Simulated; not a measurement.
Calculated with an electronic-structure code (gas phase, PBE0-D4/def2-TZVP geometries, no zero-point term in ΔE). CBS: MP2 limit from def2 TZ/QZ plus the TZ coupled-cluster correction, frozen cores. DFT in def2-TZVPP. One conformer a species, not always the lowest.

`C[SiH]1[SiH2]CS1` → `C[SiH]([SiH3])C=S`  (isomerisation)

| level | ΔE (kJ/mol) |
| --- | --- |
| PBE-D4 | 138.2 |
| B2PLYP | 124.9 |
| PBE | 136.1 |
| r2SCAN | 138.8 |
| PBE0 | 149.6 |
| CCSD(T)/def2-TZVPP | 126.1 |
| HF/def2-QZVPP | 120.3 |
| SCS-MP2/def2-QZVPP | 133.6 |

What does CCSD(T)/CBS give? (Best estimate.)

The program gave: +133.6 kJ/mol. The listed levels differ from it by 4.6, -8.7, 2.5, 5.2, 16.0, -7.5, -13.3, 0.0 kJ/mol.

Largest T1 diagnostic among the species: 0.015.

In def2-TZVPP, CCSD(T) changes the Hartree–Fock value by +5.4 kJ/mol (the triples alone add −1.8 kJ/mol) and MP2 changes it by +19.5 kJ/mol. The D4 term adds +3.8 kJ/mol with B3LYP and +1.5 kJ/mol with PBE0; it sums over pairs of atoms, weighted by their polarisabilities, and B3LYP, whose exchange is more repulsive, gets the larger term. From PBE to PBE0 (25 % exact exchange), in def2-TZVPP and without D4, ΔE moves by +13.6 kJ/mol.

CCSD(T)/CBS has its own doubt, a few kJ/mol and more with outer-core shells, so smaller differences from it don't rank the levels.

B3LYP here is the variant with VWN-RPA as its local correlation; programs differ in this.

Wall times of runs on species here (13 atoms): PBE-D4/def2-TZVPP single point (2 runs), 3 s each; MP2/def2-QZVPP single point (2 runs), 23 to 30 s each; PBE0-D4/def2-TZVP relaxation (2 runs), 25 to 46 s each; CCSD(T)/def2-TZVPP single point (2 runs), 3.5 min each. They ran on 4 threads of Arm Neoverse V2 or Intel Xeon 6975P-C. The hosts were shared, so the times are rough. The program was a development build.
